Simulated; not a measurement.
`FC[O][GeH3]` + `C=C[SiH2]N` → `C=C[SiH2][NH][GeH3]` + `OCF`  (ligand exchange at a Ge–O bond)

Computed with an electronic-structure code on PBE0-D4/def2-TZVP structures; ΔE is electronic, products minus reactants. CCSD(T)/CBS is the MP2 limit (def2-TZVPP, def2-QZVPP) plus CCSD(T) − MP2 in def2-TZVPP, frozen cores. DFT in def2-TZVPP. B3LYP here is the variant with VWN-RPA as its local correlation; programs differ in this. HSE06 is defined as in plane-wave codes. For Ge outer-core shells are correlated without core-valence functions, which leaves a few kJ/mol of doubt a bond. Scalar relativity is left out up to krypton. Each species was taken in one conformer, which may not be the lowest.

| level | ΔE (kJ/mol) | difference from CCSD(T)/CBS |
| --- | --- | --- |
| LDA (SPW92) | 13.6 | 3.5 |
| PBE-D4 | 13.1 | 3.0 |
| revPBE-D4 | 12.7 | 2.6 |
| BLYP-D4 | 17.8 | 7.7 |
| r2SCAN-D4 | 17.0 | 6.9 |
| B97M-V | 18.3 | 8.2 |
| PBE0-D4 | 10.5 | 0.4 |
| B3LYP-D4 | 15.8 | 5.7 |
| r2SCANh-D4 | 15.6 | 5.5 |
| r2SCAN0-D4 | 13.7 | 3.6 |
| BHLYP-D4 | 13.9 | 3.8 |
| CAM-B3LYP-D4 | 16.9 | 6.8 |
| ωB97X-V | 15.7 | 5.6 |
| ωB97M-V | 14.8 | 4.7 |
| B2PLYP | 15.8 | 5.7 |
| PBE | 14.7 | 4.6 |
| revPBE | 14.5 | 4.4 |
| BLYP | 20.5 | 10.4 |
| r2SCAN | 17.6 | 7.5 |
| PBE0 | 12.1 | 2.0 |
| B3LYP | 18.3 | 8.2 |
| r2SCANh | 16.3 | 6.2 |
| r2SCAN0 | 14.5 | 4.4 |
| HSE06 | 11.9 | 1.8 |
| BHLYP | 17.2 | 7.1 |
| LC-ωPBE | 13.6 | 3.5 |
| RPA@PBE/def2-TZVPP | 10.2 | 0.1 |
| HF/def2-SVP | 14.2 | 4.1 |
| MP2/def2-SVP | 10.7 | 0.6 |
| CCSD/def2-SVP | 11.6 | 1.5 |
| CCSD(T)/def2-SVP | 11.2 | 1.1 |
| HF/def2-TZVPP | 16.4 | 6.3 |
| MP2/def2-TZVPP | 9.7 | -0.4 |
| SCS-MP2/def2-TZVPP | 11.6 | 1.5 |
| CCSD/def2-TZVPP | 10.8 | 0.7 |
| CCSD(T)/def2-TZVPP | 10.4 | 0.3 |
| MP2/def2-QZVPP | 9.7 | -0.4 |
| HF/CBS(def2) | 16.9 | 6.8 |
| MP2/CBS(def2) | 9.4 | -0.7 |
| CCSD/CBS(def2) | 10.5 | 0.4 |
| CCSD(T)/CBS | 10.1 | 0 |

Largest T1 diagnostic among the species: 0.012.

From BLYP to BHLYP (50 % exact exchange), in def2-TZVPP and without D4, ΔE moves by −3.3 kJ/mol. Leaving LDA and LC-ωPBE aside and taking each functional with its dispersion term where it has one, the values, not all of them listed here, spread over 8.3 kJ/mol, from PBE-QIDH to B97M-V.

CCSD(T)/CBS has its own doubt, a few kJ/mol and more with outer-core shells, so smaller differences from it don't rank the levels.

Wall times of runs on species here (6 to 14 atoms): PBE-D4/def2-TZVPP single point (4 runs), 0.85 to 6 s each on 2 to 4 threads, plus one NVIDIA H100 GPU for one of the runs; r2SCAN-D4/def2-TZVPP single point (4 runs), 1.6 to 12 s each on 2 to 4 threads, plus one NVIDIA H100 GPU for one of the runs; B97M-V/def2-TZVPP single point (4 runs), 2.7 to 21 s each on 2 to 4 threads, plus one NVIDIA H100 GPU for one of the runs; PBE0-D4/def2-TZVP vibrational analysis (4 runs), 24 s to 5.3 min each on 2 to 4 threads, plus one NVIDIA H100 GPU for one of the runs. They ran on AMD EPYC 7B13 or AMD EPYC 7R13 (where recorded). Some hosts and some GPUs were shared with other jobs. The program was a development build.
